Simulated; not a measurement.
Values are calculated unless marked as measured or tabulated.
All-electron atom: the silver ion Ag+ in [Kr] 4d9 5d1 (not the ground configuration).

Level of theory: Dirac Kohn-Sham, PBE, spin-unpolarised, spherical densities, point nucleus; open shells fill j = l - 1/2 first (a radial shooting solver on a logarithmic mesh with Libxc functionals).

Energy parts (hartree):
| part | energy |
|---|---|
| total | -5316.36416 |
| kinetic | 5563.94007 |
| electron-nucleus | -12865.20273 |
| Hartree | 2133.77633 |
| exchange-correlation | -148.87782 |

Orbitals (lengths in bohr, moments of r in powers of bohr; <r^-3> diverges for s and p1/2; r(90%) holds 90 % of the orbital's charge):
orbital	occ.	eigenvalue (hartree)	r(90%)	<r^2>	<r^-3>	<1/r>
1s1/2	2	-930.9692	0.0558	0.001308	-	49.44
2s1/2	2	-137.5809	0.208	0.02140	-	11.39
2p1/2	2	-127.8938	0.187	0.01600	-	11.37
2p3/2	4	-121.4507	0.194	0.01732	3495	10.68
3s1/2	2	-25.74547	0.543	0.1553	-	3.983
3p1/2	2	-21.89290	0.543	0.1507	-	3.889
3p3/2	4	-20.75577	0.558	0.1598	627.3	3.722
3d3/2	4	-13.93797	0.544	0.1409	96.35	3.557
3d5/2	6	-13.70899	0.549	0.1436	90.70	3.514
4s1/2	2	-4.12312	1.32	0.9382	-	1.523
4p1/2	2	-2.90846	1.44	1.088	-	1.402
4p3/2	4	-2.71993	1.49	1.157	103.9	1.349
4d3/2	4	-0.88042	2.06	2.040	9.790	1.030
4d5/2	5	-0.85783	2.09	2.094	9.100	1.016
5d3/2	1	-0.15209	8.47	37.61	0.3474	0.2128
5d5/2	0	-0.15129	8.51	38.00	0.3320	0.2118

The highest occupied level is 5d3/2 at -4.139 eV. Summed over all electrons, <r^2> = 67.74 bohr^2, which gives a Langevin (diamagnetic) susceptibility term of -53.7 x 10^-6 cm^3/mol. The density falls to 0.001 e/bohr^3 at r = 3.99 bohr.

Time and hardware: the calculation behind this took 0.14 s of wall time on one thread (processor not recorded).
